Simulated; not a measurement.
Reaction (substitution at a C–Si bond): `C[SiH]([SiH3])I` + `CC(=N)[SiH3]` → `C/N=C(\C)[SiH3]` + `[SiH3][SiH2]I`

Program: an electronic-structure code. Geometries: PBE0-D4/def2-TZVP. ΔE: electronic, gas phase. CBS: MP2 limit from def2 TZ/QZ plus the TZ coupled-cluster correction, frozen cores. DFT in def2-TZVPP. B3LYP here is the variant with VWN-RPA as its local correlation; programs differ in this. def2 core potentials past Kr. For I outer-core shells are correlated without core-valence functions, which leaves a few kJ/mol of doubt a bond. One conformer a species, not always the lowest.

```csv
level,ΔE (kJ/mol),difference from CCSD(T)/CBS
PBE-D4,74.0,-2.0
r2SCAN-D4,76.0,0.0
PBE0-D4,75.1,-0.9
B3LYP-D4,72.7,-3.3
ωB97X-V,72.0,-4.0
ωB97M-V,76.5,0.5
B2PLYP,73.4,-2.6
PBE,73.2,-2.8
r2SCAN,75.9,-0.1
PBE0,74.2,-1.8
B3LYP,71.1,-4.9
HF/def2-TZVPP,70.5,-5.5
MP2/def2-TZVPP,77.2,1.2
SCS-MP2/def2-TZVPP,73.2,-2.8
CCSD/def2-TZVPP,73.9,-2.1
CCSD(T)/def2-TZVPP,74.0,-2.0
HF/def2-QZVPP,70.5,-5.5
MP2/def2-QZVPP,78.3,2.3
SCS-MP2/def2-QZVPP,74.4,-1.6
HF/CBS(def2),70.5,-5.5
MP2/CBS(def2),79.2,3.2
CCSD/CBS(def2),75.9,-0.1
CCSD(T)/CBS,76.0,0
```

Largest T1 diagnostic among the species: 0.012.

In def2-TZVPP, CCSD(T) changes the Hartree–Fock value by +3.5 kJ/mol (the triples alone add +0.1 kJ/mol) and MP2 changes it by +6.7 kJ/mol.

CCSD(T)/CBS has its own doubt, a few kJ/mol and more with outer-core shells, so smaller differences from it don't rank the levels.

Wall times of runs on species here (8 to 14 atoms): PBE-D4/def2-TZVPP single point (4 runs), 3.1 to 3.8 s each; r2SCAN-D4/def2-TZVPP single point (4 runs), 5.5 to 7 s each; MP2/def2-QZVPP single point (4 runs), 19 to 43 s each; CCSD(T)/def2-TZVPP single point (4 runs), 1.8 to 7.9 min each. They ran on 2 to 4 threads of Arm Neoverse V1 or Arm Neoverse V2. The hosts were shared, so the times are rough. The program was a development build.
